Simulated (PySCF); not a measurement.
H$_{5}$B$_{3}$N$_{3}$, charge -1, singlet, geometry from GFN2-xTB (a state made from the parent by changing its charge) (in this run its highest filled SCF level lies above zero, so its values depend strongly on the basis, on diffuse functions most of all), with bond 10-5 at 2.4 times its length; CASSCF(4,4)/STO-3G in PySCF.

Input for PySCF:
```python
from pyscf import gto, scf, mcscf
import numpy

mol = gto.Mole()
mol.atom = '''
    B    -0.899862    1.082979    0.289322
    N    -1.494633   -0.139728    0.043454
    B    -0.698874   -1.232439   -0.242841
    N     0.764444   -1.109216   -0.288446
    B     1.386589    0.129627   -0.040313
    N     0.561117    1.233138    0.249908
    H    -1.517284    2.092498    0.547915
    H    -1.132505   -2.340217   -0.470877
    H     1.329753   -1.922776   -0.500240
    H     4.267702    0.398971   -0.124076
    H     0.977221    2.138447    0.433169
'''
mol.basis = 'sto-3g'
mol.charge = -1
mol.spin = 0
mol.verbose = 4
mol.build()

mf = scf.RHF(mol)
mf.kernel()
mc = mcscf.CASSCF(mf, 4, 4)
mc.fix_spin_(ss=0.0)
mc.kernel()
occ = numpy.linalg.eigvalsh(mc.fcisolver.make_rdm1(mc.ci, mc.ncas, mc.nelecas))[::-1]
ss = mc.fcisolver.spin_square(mc.ci, mc.ncas, mc.nelecas)[0]
print('natural occupations', occ.round(4), ' <S^2>', round(ss, 4))
```

Output, abridged:

```
PySCF version 2.14.0

[INPUT] verbose = 4
[INPUT] num. atoms = 11
[INPUT] num. electrons = 42
[INPUT] charge = -1
[INPUT] spin (= nelec alpha-beta = 2S) = 0
[INPUT] symmetry False subgroup None
[INPUT] Mole.unit = angstrom
[INPUT] Symbol           X                Y                Z      unit          X                Y                Z       unit  Magmom
[...]
nuclear repulsion = 185.307093332729
number of shells = 23
number of NR pGTOs = 105
number of NR cGTOs = 35
basis = sto-3g
ecp = {}

******** <class 'pyscf.scf.hf.RHF'> ********
method = RHF
initial guess = minao
damping factor = 0
level_shift factor = 0
DIIS = <class 'pyscf.scf.diis.CDIIS'>
diis_start_cycle = 1
diis_space = 8
diis_damp = 0
SCF conv_tol = 1e-09
SCF conv_tol_grad = None
SCF max_cycles = 50
direct_scf = True
direct_scf_tol = 1e-13
Set gradient conv threshold to 3.16228e-05
Initial guess from minao.
init E= -238.467093059393
[...]
cycle= 1 E= -236.840642465911  delta_E= 1.63  |g|= 0.675  |ddm|= 4.42
[...]
cycle= 2 E= -236.948544042089  delta_E= -0.108  |g|= 0.484  |ddm|= 1.86
[...]
cycle= 3 E= -237.041815086371  delta_E= -0.0933  |g|= 0.0945  |ddm|= 0.987
[...]
cycle= 4 E= -237.047662544099  delta_E= -0.00585  |g|= 0.0342  |ddm|= 0.283
[...]
cycle= 5 E= -237.048512679165  delta_E= -0.00085  |g|= 0.00936  |ddm|= 0.0937
[...]
cycle= 6 E= -237.048583089888  delta_E= -7.04e-05  |g|= 0.00351  |ddm|= 0.0256
[...]
cycle= 7 E= -237.048597818418  delta_E= -1.47e-05  |g|= 0.000921  |ddm|= 0.0144
[...]
cycle= 8 E= -237.048598694898  delta_E= -8.76e-07  |g|= 0.000262  |ddm|= 0.00346
[...]
cycle= 9 E= -237.048598748643  delta_E= -5.37e-08  |g|= 5.07e-05  |ddm|= 0.000767
[...]
cycle= 10 E= -237.0485987511  delta_E= -2.46e-09  |g|= 1.09e-05  |ddm|= 0.00017
[...]
cycle= 11 E= -237.048598751212  delta_E= -1.12e-10  |g|= 1.94e-06  |ddm|= 3.83e-05
[...]
Extra cycle  E= -237.048598751216  delta_E= -3.81e-12  |g|= 7.05e-07  |ddm|= 4.36e-06
converged SCF energy = -237.048598751216

******** <class 'pyscf.mcscf.mc1step.CASSCF'> ********
CAS (2e+2e, 4o), ncore = 19, nvir = 12
max_cycle_macro = 50
max_cycle_micro = 4
conv_tol = 1e-07
conv_tol_grad = None
orbital rotation max_stepsize = 0.02
orbital rotation threshold for CI restart = 0.01
augmented hessian ah_max_cycle = 30
augmented hessian ah_conv_tol = 1e-12
augmented hessian ah_linear dependence = 1e-14
augmented hessian ah_level shift = 1e-08
augmented hessian ah_start_tol = 2.5
augmented hessian ah_start_cycle = 3
[...]
CASCI E = -237.171834023212  S^2 = 0.0000000
[...]
macro iter  17 ( 12 JK    3 micro), CASSCF E = -237.198786043299  dE = -1.24903864e-03  S^2 = 0.0000000
               |grad[o]|=0.00563  |grad[c]|=0.0187  |ddm|=0.0158  |maxRot[o]|=0.148
macro iter  18 ( 12 JK    3 micro), CASSCF E = -237.199919225777  dE = -1.13318248e-03  S^2 = 0.0000000
               |grad[o]|=0.00546  |grad[c]|=0.0173  |ddm|=0.014  |maxRot[o]|=0.145
macro iter  19 ( 21 JK    4 micro), CASSCF E = -237.200187675102  dE = -2.68449325e-04  S^2 = 0.0000000
               |grad[o]|=0.00469  |grad[c]|=0.0136  |ddm|=0.00726  |maxRot[o]|=0.0449
macro iter  20 ( 20 JK    4 micro), CASSCF E = -237.200277776179  dE = -9.01010761e-05  S^2 = 0.0000000
               |grad[o]|=0.00332  |grad[c]|=0.00925  |ddm|=0.00612  |maxRot[o]|=0.0204
macro iter  21 ( 18 JK    4 micro), CASSCF E = -237.200358060621  dE = -8.02844426e-05  S^2 = 0.0000000
               |grad[o]|=0.00285  |grad[c]|=0.00608  |ddm|=0.00385  |maxRot[o]|= 0.02
macro iter  22 ( 15 JK    4 micro), CASSCF E = -237.200388283514  dE = -3.02228929e-05  S^2 = 0.0000000
               |grad[o]|=0.00246  |grad[c]|=0.00455  |ddm|=0.00261  |maxRot[o]|=0.00922
macro iter  23 ( 14 JK    4 micro), CASSCF E = -237.200451056898  dE = -6.27733839e-05  S^2 = 0.0000000
               |grad[o]|=0.00227  |grad[c]|=0.00346  |ddm|=0.00189  |maxRot[o]|=0.0203
macro iter  24 ( 11 JK    4 micro), CASSCF E = -237.200508899513  dE = -5.78426149e-05  S^2 = 0.0000000
               |grad[o]|=0.00173  |grad[c]|=0.00155  |ddm|=0.000427  |maxRot[o]|=0.0318
macro iter  25 (  7 JK    2 micro), CASSCF E = -237.200517100314  dE = -8.20080174e-06  S^2 = 0.0000000
               |grad[o]|=0.000748  |grad[c]|=0.000203  |ddm|=0.000146  |maxRot[o]|=0.0143
macro iter  26 (  6 JK    1 micro), CASSCF E = -237.200517270797  dE = -1.70482991e-07  S^2 = 0.0000000
               |grad[o]|=0.000139  |grad[c]|=2.57e-05  |ddm|=6.04e-05  |maxRot[o]|=0.00226
macro iter  27 (  1 JK    1 micro), CASSCF E = -237.200517270870  dE = -7.26743110e-11  S^2 = 0.0000000
               |grad[o]|=2.31e-05  |grad[c]|=7.04e-06  |ddm|=7.51e-06  |maxRot[o]|=    0
1-step CASSCF converged in  27 macro (452 JK  96 micro) steps
CASSCF canonicalization
Density matrix diagonal elements [1.92476178 1.35495193 0.67896743 0.04131885]
CASSCF energy = -237.200517270870
CASCI E = -237.200517270870  E(CI) = -1.74333140953905  S^2 = 0.0000000
natural occupations [1.9594 1.3477 0.6523 0.0406]  <S^2> 0.0
```
